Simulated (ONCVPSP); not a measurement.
**Before and after: ONCV potential for neptunium**

```
Element                 : Np
Generator               : ONCVPSP 4.0.1
Type                    : optimised norm-conserving Vanderbilt (ONCV)
Functional              : PBE
Relativity              : scalar-relativistic
Frozen core             : [Xe] 4f14 5d10
Valence charge          : 15
Reference configuration : 5f4 6s2 6p6 6d1 7s1.5 (charge +0.5)
Partial waves           : 6s+7s: rc 2.75 bohr, ncon 4, nbas 8, qcut 4.2 1/bohr, 2 projectors; 6p: rc 1.95 bohr, ncon 4, nbas 7, qcut 3.6 1/bohr, 2 projectors, debl 2.3 Ha; 6d: rc 2.95 bohr, ncon 4, nbas 8, qcut 2.9 1/bohr, 1 projector; 5f: rc 1.30 bohr, ncon 4, nbas 9, qcut 7.8 1/bohr, 2 projectors, debl 1.7 Ha
Local potential         : polynomial inside 1.15 bohr (lpopt 1, dvloc0 0 Ha)
Core correction         : Teter function fitted to the true core (icmod 2), fcfact 0.7
```

Change: local potential polynomial inside 1.15 bohr (lpopt 1, dvloc0 3.5 Ha).

Cutoffs: the cutoffs (Ha) at which the residual kinetic energy of the hardest occupied pseudo-wave falls to 1 and 0.1 mHa per electron; they do not see the model core or the augmentation charge, which bear on the density cutoff. Errors are all-electron minus pseudo energies relative to the spin-unpolarised reference configuration.

**Question.** What does the change do?

**Answer.** The potential gets neither clearly harder nor softer (192 Ha and 219 Ha → 192 Ha and 219 Ha); both files keep a bound ghost (s); the lowest positive-energy flag moves from d at 20.5 eV to d at 34.7 eV; the number of tests with a reliable result goes from 4 to 0.

| quantity | base | changed |
| --- | --- | --- |
| cutoff, loose | 192 Ha | 192 Ha |
| cutoff, tight | 219 Ha | 219 Ha |
| bound ghosts | s | s |
| GHOST(+) flags under 300 eV | d at 20.5 eV, p at 61.0 eV | d at 34.7 eV, p at 90.3 eV |
| tests with a reliable result | 4 of 4 | 0 of 4 |
| s: phases at 2.79 bohr within 0.05 rad from the reference energy up to (Ha; the scan ends near 5) | 2.5 | 2.7 |
| p: phases at 1.97 bohr within 0.05 rad from the reference energy up to (Ha; the scan ends near 5) | 2.2 | 2.8 |
| d: phases at 3.00 bohr within 0.05 rad from the reference energy up to (Ha; the scan ends near 5) | 0.5 | 0.7 |
| f: phases at 1.32 bohr within 0.05 rad from the reference energy up to (Ha; the scan ends near 5) | to the end of the scan | to the end of the scan |
| rms error of d²Exc/dni dnj with the model core, mHa | 1.57 | 1.58 |

 A true bound ghost makes a file unfit for plane-wave use even where its test errors are small: the radial tests pick states by their node count and pass the ghost by.

The phases are scanned on a grid, which can step over a narrow ghost, so a range of agreement may be shorter than given.

Run times: of two timed runs behind this, the shorter took 5.8 s of wall time and the longer 6.8 s, on one thread (processor not recorded).
